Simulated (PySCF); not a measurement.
Isomers of C5H9FSi2.

All values: PBE0/pcSseg-1 (PySCF) at GFN2-xTB geometries, gas phase, one conformer each.

Question: Rank by dipole moment, highest first.
A. `[CH:1]#[C:2][Si@@H:3]1[CH2:4][SiH2:5][C@H:6]([F:7])[CH2:8]1` with C2–Si3–C4–Si5 -122°, Si3–C4–Si5–C6 -14°, C4–Si5–C6–F7 158°, Si5–C6–C8–Si3 -42°
B. `[CH:1]#[C:2][SiH2:3][Si@H:4]1[CH2:5][C@@H:6]([F:7])[CH2:8]1` with C2–Si3–Si4–C5 108°, Si3–Si4–C5–C6 126°, Si4–C5–C6–F7 -135°, C5–C6–C8–Si4 14°, Si3–Si4–C8–C6 -126°
C. `[CH:1]#[C:2][C@@H:3]1[CH2:4][CH2:5][SiH2:6][Si@H:7]1[F:8]` with C2–C3–C4–C5 -70°, C3–C4–C5–Si6 -54°, C4–C5–Si6–Si7 29°, C5–Si6–Si7–F8 -112°
D. `[CH3:1][C:2]1=[CH:3][SiH2:4][CH:5]=[CH:6][Si@@H:7]1[F:8]` with C2–C3–Si4–C5 18°, C3–Si4–C5–C6 -18°, C5–C6–Si7–F8 137°, C1–C2–Si7–C6 161°

Answer: A (2.07 D), B (1.83 D), C (1.61 D), D (1.32 D).

Question: Rank by the lowest Hirshfeld charge on any atom, lowest value first.
A. `[CH:1]#[C:2][Si@@H:3]1[CH2:4][SiH2:5][C@H:6]([F:7])[CH2:8]1` with C2–Si3–C4–Si5 -122°, Si3–C4–Si5–C6 -14°, C4–Si5–C6–F7 158°, Si5–C6–C8–Si3 -42°
B. `[CH3:1][C:2]1=[CH:3][SiH2:4][CH:5]=[CH:6][Si@@H:7]1[F:8]` with C2–C3–Si4–C5 18°, C3–Si4–C5–C6 -18°, C5–C6–Si7–F8 137°, C1–C2–Si7–C6 161°
C. `[CH:1]#[C:2][SiH2:3][Si@H:4]1[CH2:5][C@@H:6]([F:7])[CH2:8]1` with C2–Si3–Si4–C5 108°, Si3–Si4–C5–C6 126°, Si4–C5–C6–F7 -135°, C5–C6–C8–Si4 14°, Si3–Si4–C8–C6 -126°

Answer: A (-0.249 e), B (-0.211 e), C (-0.174 e).

Question: Rank by HOMO–LUMO gap, lowest first.
A. `[CH:1]#[C:2][Si@@H:3]1[CH2:4][SiH2:5][C@H:6]([F:7])[CH2:8]1` with C2–Si3–C4–Si5 -122°, Si3–C4–Si5–C6 -14°, C4–Si5–C6–F7 158°, Si5–C6–C8–Si3 -42°
B. `[CH:1]#[C:2][SiH2:3][Si@H:4]1[CH2:5][C@@H:6]([F:7])[CH2:8]1` with C2–Si3–Si4–C5 108°, Si3–Si4–C5–C6 126°, Si4–C5–C6–F7 -135°, C5–C6–C8–Si4 14°, Si3–Si4–C8–C6 -126°
C. `[CH3:1][C:2]1=[CH:3][SiH2:4][CH:5]=[CH:6][Si@@H:7]1[F:8]` with C2–C3–Si4–C5 18°, C3–Si4–C5–C6 -18°, C5–C6–Si7–F8 137°, C1–C2–Si7–C6 161°

Answer: C (6.61 eV), B (7.07 eV), A (7.75 eV).

All values together:

```
                      SMILES  μ (D)  HOMO (eV)  LUMO (eV)  lowest IAO charge (e)  highest IAO charge (e)  lowest Hirshfeld charge (e)  highest Hirshfeld charge (e)
C#C[SiH2][Si@H]1C[C@@H](F)C1   1.83      -7.78      -0.72             -0.549 (C)             +0.575 (Si)                   -0.174 (C)                   +0.283 (Si)
  C#C[C@@H]1CC[SiH2][Si@H]1F   1.61      -7.35      -0.72             -0.541 (F)             +0.941 (Si)                   -0.215 (F)                   +0.361 (Si)
     CC1=C[SiH2]C=C[Si@@H]1F   1.32      -7.83      -1.22             -0.542 (F)             +1.184 (Si)                   -0.211 (F)                   +0.425 (Si)
C#C[Si@@H]1C[SiH2][C@H](F)C1   2.07      -8.03      -0.28             -0.841 (C)             +0.923 (Si)                   -0.249 (C)                   +0.393 (Si)
```

Conformers: `[CH:1]#[C:2][SiH2:3][Si@H:4]1[CH2:5][C@@H:6]([F:7])[CH2:8]1` with C2–Si3–Si4–C5 108°, Si3–Si4–C5–C6 126°, Si4–C5–C6–F7 -135°, C5–C6–C8–Si4 14°, Si3–Si4–C8–C6 -126°; `[CH:1]#[C:2][C@@H:3]1[CH2:4][CH2:5][SiH2:6][Si@H:7]1[F:8]` with C2–C3–C4–C5 -70°, C3–C4–C5–Si6 -54°, C4–C5–Si6–Si7 29°, C5–Si6–Si7–F8 -112°; `[CH3:1][C:2]1=[CH:3][SiH2:4][CH:5]=[CH:6][Si@@H:7]1[F:8]` with C2–C3–Si4–C5 18°, C3–Si4–C5–C6 -18°, C5–C6–Si7–F8 137°, C1–C2–Si7–C6 161°; `[CH:1]#[C:2][Si@@H:3]1[CH2:4][SiH2:5][C@H:6]([F:7])[CH2:8]1` with C2–Si3–C4–Si5 -122°, Si3–C4–Si5–C6 -14°, C4–Si5–C6–F7 158°, Si5–C6–C8–Si3 -42°.

Timing: 4 timed runs behind this (PBE0/pcSseg-1 NMR shielding; inputs of 17 atoms) took 35 s to 2.1 min of wall time each, on one thread of various Arm Neoverse and Intel Xeon processors. The hosts were shared, so the times are rough.
